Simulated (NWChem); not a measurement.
```json
[
 {"": "A", "SMILES": "F[Si@H]1C[SiH2]N1", "formula": "CH6FNSi2", "geometry optimised at": "PBE0/def2-SVP"},
 {"": "B", "SMILES": "[Cl][GeH2][Cl]", "formula": "GeH2Cl2", "geometry optimised at": "PBE-D3(BJ)/def2-SVP"},
 {"": "C", "SMILES": "OB([SiH3])[SiH3]", "formula": "BSi2H7O", "geometry optimised at": "PBE-D3(BJ)/def2-SVP"},
 {"": "D", "SMILES": "N#CO[Si@@H](O)F", "formula": "CH2FNO2Si", "geometry optimised at": "B3LYP/6-31G* (spherical d)"}
]
```

Task: Rank by dipole moment, lowest first, as NWChem gives it at TPSS/STO-3G. Flexible species stand in one conformer each, which need not be the lowest.

Result: A (0.63 D), C (2.02 D), B (2.74 D), D (4.51 D)
